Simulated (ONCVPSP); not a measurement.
Building the ONCV potential for hafnium (Hf) (LDA (Perdew-Wang 92), scalar-relativistic).

```json
{
  "Element": "hafnium (Hf)",
  "Generator": "ONCVPSP 4.0.1",
  "Type": "optimised norm-conserving Vanderbilt (ONCV)",
  "Functional": "LDA (Perdew-Wang 92)",
  "Relativity": "scalar-relativistic",
  "Frozen core": "[Kr] 4d10 4f14",
  "Valence charge": "12",
  "Reference configuration": "5s2 5p6 5d2 6s2",
  "Partial waves": "5s+6s: rc 1.80 bohr, ncon 4, nbas 8, qcut 6.5 1/bohr, 2 projectors; 5p: rc 2.15 bohr, ncon 4, nbas 8, qcut 5.9 1/bohr, 2 projectors, debl 1.5 Ha; 5d: rc 2.55 bohr, ncon 5, nbas 9, qcut 7.2 1/bohr, 1 projector",
  "Local potential": "polynomial inside 1.45 bohr (lpopt 4, dvloc0 6 Ha)",
  "Core correction": "Teter function, fcfact 4.25, rcfact 1"
}
```

All-electron outer shells of the reference configuration (LDA (PZ), scalar-relativistic, ld1.x):

| shell | level (eV) | outermost node (bohr) | outermost maximum (bohr) |
| --- | --- | --- | --- |
| 5s | -67.17 | 0.55 | 1.01 |
| 5p | -35.71 | 0.60 | 1.16 |
| 4f | -17.03 | – | 0.45 |
| 6s | -5.27 | 1.37 | 2.89 |
| 5d | -2.87 | 0.67 | 1.71 |

Question: Estimate the cutoffs (Ha) at which the residual kinetic energy of the hardest occupied pseudo-wave falls to 1 and 0.1 mHa per electron.

Answer: 16 Ha and 19 Ha.

Question: What does a ghost test show?

Answer: No bound ghost flagged; no localised positive-energy state flagged.

Its largest configuration-test error is +2.0 meV (5s2 5p6 5d2 6s0). 1 of 4 tests not solved or not reliable.

Timing: the ONCVPSP run behind this took 4.7 s of wall time on one thread (processor not recorded).
